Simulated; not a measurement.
`CB([SiH3])Cl` + `C=C(S)Cl` → `C=C(Cl)S[SiH3]` + `CBCl`  (cleavage of the Si–B bond)

Program: an electronic-structure code. Geometries: PBE0-D4/def2-TZVP. ΔE: electronic, gas phase. CBS: MP2 limit from def2 TZ/QZ plus the TZ coupled-cluster correction, frozen cores. Functionals use def2-TZVPP. One conformer a species, not always the lowest.

CCSD(T)/CBS gives -75.0 kJ/mol.

Another level gave -72.1 kJ/mol. Which?
A. CCSD/def2-TZVPP
B. ωB97M-V/def2-TZVPP
C. PBE/def2-TZVPP
D. MP2/def2-TZVPP

A. CCSD/def2-TZVPP -72.1, PBE -64.1, ωB97M-V -76.4, MP2/def2-TZVPP -82.6 kJ/mol.

Largest T1 diagnostic among the species: 0.012.

From PBE to PBE0 (25 % exact exchange), in def2-TZVPP and without D4, ΔE moves by −4.2 kJ/mol. The D4 term adds −3.4 kJ/mol with B3LYP and −1.8 kJ/mol with PBE0; it sums over pairs of atoms, weighted by their polarisabilities, and B3LYP, whose exchange is more repulsive, gets the larger term.

B3LYP here is the variant with VWN-RPA as its local correlation; programs differ in this.

CCSD(T)/CBS has its own doubt, a few kJ/mol and more with outer-core shells, so smaller differences from it don't rank the levels.

Wall-clock times of runs on species here (7 to 10 atoms): PBE0-D4/def2-TZVPP single point (4 runs), 1.9 to 6.5 s each; CCSD(T)/def2-TZVPP single point (4 runs), 13 s to 2.2 min each. They ran on 2 to 4 threads of Arm Neoverse V1 or Arm Neoverse V2 (where recorded). Some hosts were shared with other jobs. The program was a development build.
